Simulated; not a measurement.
Results of a calculation; reference values are marked as such.
All-electron atom: Rg I in [Rn] 5f14 6d10 7d1 (a chosen configuration; the ground configuration is not known).

Code: a radial shooting solver on a logarithmic mesh with Libxc functionals. Model: scalar-relativistic Kohn-Sham, r2SCAN, spin-polarised, spherical densities, finite nucleus; open shells are filled with parallel spins first (spin-orbit coupling, left out, can overturn this in heavy ions); meta-GGA in the generalised Kohn-Sham scheme; Fermi nuclear charge, rms radius 6.05 fm (estimated from 0.836 A^(1/3) + 0.57 fm).

Energy parts (eV):
part                       energy
total                 -1245918.71
kinetic                1635929.01
electron-nucleus      -3308549.52
Hartree                 444939.45
exchange-correlation    -18237.65

Orbitals (lengths in bohr, moments of r in powers of bohr):
orbital,occ.,eigenvalue (eV),<1/r>
1s up,1,-187673.2,182.8
1s down,1,-187673.2,182.8
2s up,1,-38076.36,43.18
2s down,1,-38076.36,43.18
2p up,3,-28795.57,30.99
2p down,3,-28795.57,30.99
3s up,1,-10196.07,15.42
3s down,1,-10196.07,15.42
3p up,3,-7711.488,12.13
3p down,3,-7711.488,12.13
3d up,5,-6168.753,10.92
3d down,5,-6168.752,10.92
4s up,1,-2904.057,6.737
4s down,1,-2904.057,6.737
4p up,3,-2098.448,5.512
4p down,3,-2098.448,5.512
4d up,5,-1508.765,4.929
4d down,5,-1508.765,4.929
4f up,7,-957.8495,4.565
4f down,7,-957.8494,4.565
5s up,1,-745.5955,3.167
5s down,1,-745.5952,3.167
5p up,3,-480.4823,2.604
5p down,3,-480.4820,2.604
5d up,5,-266.5410,2.225
5d down,5,-266.5408,2.225
5f up,7,-69.9021,1.780
5f down,7,-69.9017,1.780
6s up,1,-133.4185,1.431
6s down,1,-133.4177,1.431
6p up,3,-63.4137,1.092
6p down,3,-63.4125,1.092
6d up,5,-12.2531,0.7243
6d down,5,-12.2496,0.7246
7d up,1,-0.6994,0.1087

The highest occupied level is 7d up at -0.699 eV. Spin moment in Bohr magnetons: 1. The spin density at the nucleus is -0.1146 e/bohr^3 (1s -0.0015, 2s -0.0140, 3s 0.0090, 4s 0.0175, 5s 0.0006, 6s -0.1260). The electron density at the nucleus is 3.695e+07 e/bohr^3 (large components only). The density falls to 0.001 e/bohr^3 at r = 4.01 bohr.

Run on one thread of a shared host, so times are rough (Arm Neoverse N1): 1.4 s of CPU time, 1.4 s wall, 50 iterations on 2440 mesh points.

Empty levels of this run are not shown, since the potential may be unsettled where no density lies.
